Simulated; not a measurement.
Ideal-gas functions of F$_{3}$H$_{3}$Si$_{2}$, SMILES `F[SiH2][SiH](F)F` at 298.15 K and 1 bar, from a frequency run at PBE0-D4/def2-TZVP.

Molar mass 116.19 g/mol, point group C1 (symmetry number 1), electronic degeneracy 1, moments of inertia 95.091, 293.868, 354.779 u Å². Harmonic wavenumbers (cm⁻¹, unscaled): 40, 104, 188, 213, 320, 429, 522, 726, 796, 820, 841, 859, 920, 943, 949, 2227, 2240, 2246.

Use S(trans) = R[1.5 ln M + 2.5 ln T − 1.1517]; rotational temperatures θ = 24.2544 K / I; S(rot) = R[ln(√π/σ · √(T³/θAθBθC)) + 1.5]; for each mode x = 1.438777 ν̃/T, S = R[x/(eˣ − 1) − ln(1 − e⁻ˣ)] and H = RT x/(eˣ − 1); 1 cm⁻¹ = 0.0119627 kJ/mol; R = 8.31446 J/(mol·K).

Task: By hand: the entropy, in J/(mol·K).

Result: Translation 168.2. Rotation: θ = 0.2551, 0.0825, 0.0684 K, giving 115.5. Vibration, mode by mode: 22.00, 14.13, 9.40, 8.44, 5.48, 3.61, 2.53, 1.16, 0.88, 0.80, 0.74, 0.69, 0.54, 0.49, 0.48, 0.00, 0.00, 0.00, in all 71.4. Electronic 0.0. Sum 355.1 J/(mol·K).

Task: By hand: H − E and G − E in kJ/mol, counted from the electronic energy.

Result: Zero-point energy ½ × 15383 × 0.0119627 = 92.0; thermal vibration 10.8; translation, rotation and pV give 4 RT = 9.9. H − E = 112.7 kJ/mol, and G − E = 112.7 − 298.15 × 355.1/1000 = 6.8 kJ/mol.

Vibration gives 20 % of the entropy, 36.1 J/(mol·K) of it from the modes under 150 cm⁻¹: soft modes count most, and the harmonic formula is weakest for them. The sum counts one conformer and one mirror image; others add a mixing term.

Wall-clock times of runs on this molecule (8 atoms): PBE0-D4/def2-TZVP relaxation, 13 s; PBE0-D4/def2-TZVP vibrational analysis, 64 s. They ran on 4 threads of AMD EPYC 7B13. The hosts were shared with other jobs. The program was a development build.
